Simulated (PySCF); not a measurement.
Zero-point energy (kcal/mol) of eight halogen compounds: PBE-D3(BJ) beside PBE0-D3(BJ), computed with PySCF for isolated molecules in the bases named; differences from unrounded values. The eight are the first of their class met in an unordered collection, after screening for sound electronic states; none was chosen by its value. Each level has its own optimised geometry.

```json
[
 {"molecule": "(1Z)-1,2-difluorobuta-1,3-diene (C₄H₄F₂), SMILES F/C=C(/C=C)F", "basis": "def2-SVP", "PBE0-D3(BJ)": "44.44"},
 {"molecule": "1-bromobuta-1,2-diene (C₄H₅Br), SMILES CC=C=CBr", "basis": "def2-SVP", "PBE0-D3(BJ)": "47.12"},
 {"molecule": "C5H3Br, SMILES C#CC(Br)=C=C", "basis": "def2-SVP", "PBE0-D3(BJ)": "35.21"},
 {"molecule": "2-chloro-3,3-difluoroprop-1-ene (C3H3ClF2), SMILES C(F)(C(=C)Cl)F", "basis": "def2-SVP", "PBE0-D3(BJ)": "35.77"},
 {"molecule": "2-bromo-1,1-difluoroethane (C2H3BrF2), SMILES FC(F)CBr", "basis": "def2-SVP", "PBE0-D3(BJ)": "32.56"},
 {"molecule": "1-chloro-2-fluorocyclobutene (C4H4ClF), SMILES FC1=C(Cl)CC1", "basis": "def2-SVP", "PBE0-D3(BJ)": "44.58"},
 {"molecule": "1-ethenyl-1-fluorocyclopropane (C₅H₇F), SMILES C=CC1(F)CC1", "basis": "def2-SVP", "PBE0-D3(BJ)": "67.01"},
 {"molecule": "C₃H₃F₃, SMILES C(=C/C(F)F)/F", "basis": "def2-SVP", "PBE0-D3(BJ)": "37.05"}
]
```

Question: Estimate the PBE-D3(BJ) values and say how PBE-D3(BJ) differs from PBE0-D3(BJ) over the set. (The exact figures need the calculation; the answer reports its results.)

Answer: 
```
molecule                                                           PBE-D3(BJ)  difference
-----------------------------------------------------------------  ----------  ----------
(1Z)-1,2-difluorobuta-1,3-diene (C₄H₄F₂), SMILES F/C=C(/C=C)F           42.80       -1.64
1-bromobuta-1,2-diene (C₄H₅Br), SMILES CC=C=CBr                         45.46       -1.66
C5H3Br, SMILES C#CC(Br)=C=C                                             33.81       -1.40
2-chloro-3,3-difluoroprop-1-ene (C3H3ClF2), SMILES C(F)(C(=C)Cl)F       34.29       -1.48
2-bromo-1,1-difluoroethane (C2H3BrF2), SMILES FC(F)CBr                  31.25       -1.31
1-chloro-2-fluorocyclobutene (C4H4ClF), SMILES FC1=C(Cl)CC1             42.93       -1.66
1-ethenyl-1-fluorocyclopropane (C₅H₇F), SMILES C=CC1(F)CC1              64.66       -2.35
C₃H₃F₃, SMILES C(=C/C(F)F)/F                                            35.51       -1.54
```
PBE-D3(BJ) lies below PBE0-D3(BJ) in 8 and above it in 0 of the eight; the mean signed difference is -1.63 and the largest -2.35 kcal/mol.
